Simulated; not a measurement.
Ionisation ladder of indium, from In XXIII to In XLIV. Each ion is in the ground configuration listed by NIST, and IE = E(next ion) - E(this ion). All-electron calculation, non-relativistic Kohn-Sham, PBE, spin-polarised, spherical densities, point nucleus; open shells are filled with parallel spins first (spin-orbit coupling, left out, can overturn this in heavy ions); relativity is left out, which matters for an element this heavy. Program: a radial shooting solver on a logarithmic mesh with Libxc functionals.

species     configuration  E (hartree)  IE, Delta-SCF (eV)  -e(HOMO) (eV)     HOMO  <r> HOMO (bohr)  IE, NIST (eV)       kind  error (eV)
In XXIII         [Ar] 3d9  -5514.51451              1117.8         1083.6  3d down            0.310           1109     theory        +8.8
In XXIV          [Ar] 3d8  -5473.43448              1187.2         1152.3  3d down            0.306           1181     theory        +6.2
In XXV           [Ar] 3d7  -5429.80727              1257.6         1222.2  3d down            0.302           1255     theory        +2.6
In XXVI          [Ar] 3d6  -5383.59051              1329.1         1293.2  3d down            0.298           1328     theory        +1.1
In XXVII         [Ar] 3d5  -5334.74685              1423.3         1385.6    3d up            0.293           1413     theory       +10.3
In XXVIII        [Ar] 3d4  -5282.44224              1499.4         1461.2    3d up            0.289           1496     theory        +3.4
In XXIX          [Ar] 3d3  -5227.33852              1576.8         1537.9    3d up            0.285           1575     theory        +1.8
In XXX           [Ar] 3d2  -5169.39265              1655.2         1615.8    3d up            0.282           1659     theory        -3.8
In XXXI          [Ar] 3d1  -5108.56556              1734.5         1694.7    3d up            0.279           1738     theory        -3.5
In XXXII             [Ar]  -5044.82364              1955.9         1920.9       3p            0.314           1961  semi-emp.        -5.1
In XXXIII    [Ne] 3s2 3p5  -4972.94485              2025.8         1991.0  3p down            0.311           2029  semi-emp.        -2.7
In XXXIV     [Ne] 3s2 3p4  -4898.49642              2094.9         2060.6  3p down            0.309           2111  semi-emp.       -16.1
In XXXV      [Ne] 3s2 3p3  -4821.50881              2187.1         2150.7    3p up            0.306           2207  semi-emp.       -19.9
In XXXVI     [Ne] 3s2 3p2  -4741.13543              2259.6         2223.4    3p up            0.304           2317  semi-emp.       -57.4
In XXXVII    [Ne] 3s2 3p1  -4658.09806              2331.1         2295.6    3p up            0.302           2373  semi-emp.       -41.9
In XXXVIII       [Ne] 3s2  -4572.43092              2478.7         2446.6       3s            0.315           2555  semi-emp.       -76.3
In XXXIX         [Ne] 3s1  -4481.34199              2555.4         2523.1    3s up            0.313         2628.8  semi-emp.       -73.4
In XL                [Ne]  -4387.43288              6103.1         6004.0       2p            0.112           6126  semi-emp.       -22.9
In XLI       [He] 2s2 2p5  -4163.14872              6300.6         6202.1  2p down            0.111           6331  semi-emp.       -30.4
In XLII      [He] 2s2 2p4  -3931.60442              6495.4         6398.8  2p down            0.110           6554  semi-emp.       -58.6
In XLIII     [He] 2s2 2p3  -3692.90259              6761.7         6658.2    2p up            0.109           6770  semi-emp.        -8.3
In XLIV      [He] 2s2 2p2  -3444.41627              6967.7         6865.0    2p up            0.108           7196  semi-emp.      -228.3

Reference values: NIST Atomic Spectra Database (exp. = measured, semi-emp. = semi-empirical, theory = theoretical value adopted there). Errors are taken from the NIST values before rounding. The ionisation energy per charge of the ion left behind rises most, in proportion, at In XL ([Ne]), from 65.523 to 152.58 eV. Against the entries that are not theoretical the mean signed error is -1.3 % and the largest -3.2 %. Relativity is left out here, which matters for elements this heavy. Open shells are spherical and high-spin; term and fine-structure splittings are not resolved.

Run times: 23 timed runs behind this took 0.06 to 0.13 s of wall time each (median 0.09 s), on one thread (processor not recorded).
